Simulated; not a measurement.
Reaction (ligand exchange at the Sn–O bond): `O=C[O][SnH3]` + `[AlH2][SH]` → `[AlH2][S][SnH3]` + `O=CO`

Program: an electronic-structure code. Geometries: PBE0-D4/def2-TZVP. ΔE: electronic, gas phase. CBS: MP2 limit from def2 TZ/QZ plus the TZ coupled-cluster correction, frozen cores. This one scheme is used for every species. Functionals use def2-TZVPP. B3LYP here is the variant with VWN-RPA as its local correlation; programs differ in this. HSE06 is defined as in plane-wave codes. def2 core potentials past Kr. For Sn outer-core shells are correlated without core-valence functions, which leaves a few kJ/mol of doubt a bond. Each species was taken in one conformer, which may not be the lowest.

`O=C[O][SnH3]`:

Z-matrix (Å, degrees):
```
Sn
C 1 2.738
O 1 2.055 2 27.0
H 1 1.695 2 95.7 3 -121.4
H 1 1.705 2 123.6 3 0.0
H 1 1.695 2 95.7 3 121.4
O 2 1.213 1 77.9 3 180.0
H 2 1.100 1 159.4 3 -0.0
```

`[AlH2][SH]`:

Cartesian coordinates in Å:
```
Al 0.566 0.322 -0.009
S -1.437 -0.212 -0.687
H 1.315 1.440 -0.833
H 1.168 -0.419 1.252
H -1.613 -1.132 0.277
```

`[AlH2][S][SnH3]`:

```xyz
8

Al   -1.430   -1.344    0.011
S     0.739   -1.404    0.053
Sn    1.176    0.968   -0.005
H    -2.146    0.069   -0.042
H    -2.212   -2.717    0.034
H     0.519    1.622   -1.435
H     2.873    1.108    0.014
H     0.481    1.697    1.370
```

`O=CO`:

Z-matrix (Å, degrees):
```
C
O 1 1.194
O 1 1.335 2 125.1
H 1 1.099 2 125.1 3 -180.0
H 3 0.969 1 107.3 2 0.0
```

(1) Is it downhill or uphill in electronic energy at CCSD(T)/CBS, and by how much? (An estimate is asked.)

(2) What do these levels give: revPBE-D4, r2SCAN-D4, B3LYP-D4, r2SCANh-D4, HSE06-D4, revPBE, BLYP, HSE06, RPA@PBE/def2-TZVPP, HF/def2-SVP, SCS-MP2/def2-TZVPP, CCSD/CBS(def2)? (Estimate.)

Largest T1 diagnostic among the species: 0.017.

Results:

(1) Computed: Downhill: ΔE = -21.5 kJ/mol.

(2) Computed: revPBE-D4 -21.5, r2SCAN-D4 -19.9, B3LYP-D4 -20.4, r2SCANh-D4 -22.5, HSE06-D4 -30.0, revPBE -23.7, BLYP -14.0, HSE06 -28.6, RPA@PBE/def2-TZVPP -13.7, HF/def2-SVP -28.1, SCS-MP2/def2-TZVPP -20.2, CCSD/CBS(def2) -22.6 kJ/mol.

Leaving LDA and LC-ωPBE aside and taking each functional with its dispersion term where it has one, the values, not all of them listed here, spread over 14.7 kJ/mol, from HSE06-D4 to BLYP-D4. From BLYP to BHLYP (50 % exact exchange), in def2-TZVPP and without D4, ΔE moves by −7.1 kJ/mol.

Wall times of runs on species here (5 to 8 atoms): HSE06-D4/def2-TZVPP single point, 1.9 s; BLYP-D4/def2-TZVPP single point (4 runs), 1.2 to 3 s each; PBE0-D4/def2-TZVPP single point (4 runs), 1.6 to 4.5 s each; B3LYP-D4/def2-TZVPP single point (4 runs), 2 to 6.5 s each; PBE0-D4/def2-TZVP relaxation (4 runs), 9 to 62 s each; PBE0-D4/def2-TZVP vibrational analysis (4 runs), 32 s to 2.4 min each. They ran on 2 threads of AMD EPYC or Arm Neoverse V1 (where recorded). Some hosts were shared, so the times are rough. The program was a development build.
